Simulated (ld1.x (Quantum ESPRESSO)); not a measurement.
## Tm ultrasoft: all-electron and pseudo phase curves

thulium (Tm), ultrasoft, made with ld1.x (Quantum ESPRESSO) 7.5 (PBE, scalar-relativistic). Core [Kr] 4d10 4f12, reference 5s2 5p6 5d0 6s0 6p0 (charge +3). Waves: 5s (bound): rcut 1.95, rcutus 2.35 bohr; 6s (bound, empty): rcut 1.95, rcutus 2.35 bohr; 5p (bound): rcut 2.05, rcutus 2.80 bohr; 6p (bound, empty): rcut 2.05, rcutus 2.80 bohr; 5d (bound, empty): rcut 2.55, rcutus 2.90 bohr; 5d channel at 3.4 Ry: rcut 2.55, rcutus 2.90 bohr. Local part: all-electron potential smoothed inside 2.10 bohr (lloc = -1). Core correction: none. Augmentation charge: PSQ, radius 1.90 bohr.

The phase is arctan(r·u′/u) with u = r·R(r), unwrapped; energies in Ry, scanned from -8 to 5 Ry. A pole is an energy at which the radial function vanishes at the test radius. The pseudo phase is shifted by a multiple of π to meet the all-electron one at the reference energy, and phase errors are pseudo minus all-electron; the curves can meet again beyond the range given. Levels narrower than the energy grid can be missing from the lists of poles.

| channel | radius (bohr) | reference energy (Ry) | poles, all-electron | poles, pseudo | unbroken range about the reference energy with phases within 0.05 rad | phase error 1 Ry above the reference energy (rad) |
| --- | --- | --- | --- | --- | --- | --- |
| s | 3.15 | -1.76 | -6.15, -0.40 | -6.15, -0.39 | below 1.9 | +0.001 |
| p | 3.15 | -1.31 | -4.09, 0.81 | -4.09, 0.59 | below 1.2 | -0.012 |
| d | 3.15 | -1.84 | -1.51, 2.95 | -1.51, 2.95 | below 0.2 | -0.004 |

Phases in the s channel:

```csv
E (Ry),all-electron,pseudo
-8.00,1.437,1.437
-7.76,1.434,1.434
-7.52,1.430,1.430
-7.28,1.426,1.427
-7.04,1.422,1.422
-6.80,1.417,1.417
-6.56,1.410,1.410
-6.32,1.395,1.395
-6.08,-1.706,-1.706
-5.84,-1.732,-1.732
-5.60,-1.741,-1.741
-5.36,-1.750,-1.750
-5.12,-1.758,-1.758
-4.88,-1.768,-1.768
-4.64,-1.778,-1.778
-4.40,-1.790,-1.790
-4.16,-1.805,-1.805
-3.92,-1.823,-1.822
-3.68,-1.844,-1.844
-3.44,-1.872,-1.872
-3.20,-1.910,-1.910
-2.96,-1.964,-1.964
-2.72,-2.047,-2.047
-2.48,-2.191,-2.191
-2.24,-2.487,-2.487
-2.00,-3.139,-3.139
-1.76,-3.907,-3.907
-1.52,-4.294,-4.293
-1.28,-4.474,-4.474
-1.04,-4.574,-4.574
-0.80,-4.639,-4.639
-0.56,-4.686,-4.685
-0.32,-4.723,-4.722
-0.08,-4.755,-4.753
0.16,-4.783,-4.781
0.40,-4.811,-4.808
0.64,-4.840,-4.836
0.88,-4.873,-4.867
1.12,-4.911,-4.902
1.36,-4.959,-4.945
1.60,-5.026,-5.003
1.84,-5.128,-5.086
2.08,-5.305,-5.219
2.32,-5.664,-5.465
2.56,-6.356,-5.960
2.80,-7.011,-6.675
3.04,-7.337,-7.157
3.28,-7.499,-7.394
3.52,-7.593,-7.523
3.76,-7.654,-7.602
4.00,-7.697,-7.656
4.24,-7.729,-7.695
4.48,-7.754,-7.724
4.72,-7.775,-7.748
4.96,-7.792,-7.767
```

Run time: the calculation behind this took 2 s on one thread (processor not recorded).
